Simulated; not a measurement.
Reactions of CH6BBrSi (`CB([SiH3])Br`).

Calculated with an electronic-structure code (gas phase, PBE0-D4/def2-TZVP geometries, no zero-point term in ΔE). CCSD(T)/CBS is the MP2 limit (def2-TZVPP, def2-QZVPP) plus CCSD(T) − MP2 in def2-TZVPP, frozen cores. This one scheme is used for every species. DFT in def2-TZVPP. No spin–orbit coupling; open shells (•) take unrestricted orbitals. For Br outer-core shells are correlated without core-valence functions, which leaves a few kJ/mol of doubt a bond. Scalar relativity is left out up to krypton. One conformer a species, not always the lowest.

```csv
reaction,ωB97X-V (kJ/mol),CCSD(T)/CBS(def2) (kJ/mol)
`CB([SiH3])Br` + NH₃ → `CB(N)Br` + SiH₄,-152,-148
`CB([SiH3])Br` + H–F → `FB([SiH3])Br` + CH₄,-138,-128
`CB([SiH3])Br` + CH₃OH → `COB(C)[SiH3]` + HBr,-53,-47
`CB([SiH3])Br` + CH₄ → `CB(C)[SiH3]` + HBr,93,98
`CB([SiH3])Br` → `B[SiH2]CBr`,171,174
`CB([SiH3])Br` + H₂ → `CB[SiH3]` + HBr,73,81
`CB([SiH3])Br` → `C[B]Br`• + `[SiH3]`•,372,369
`CB([SiH3])Br` + CH₃NH₂ → `CNB(C)[SiH3]` + HBr,-56,-53
```

Largest T1 diagnostic: 0.015, for `[SiH3]`•.

Wall times of runs on species here: PBE0-D4/def2-TZVP vibrational analysis (17 runs), 0.15 s to 4.3 min each. They ran on 2 to 4 threads of various AMD EPYC, Arm Neoverse and Intel Xeon processors (where recorded). Some shared hosts; development build.
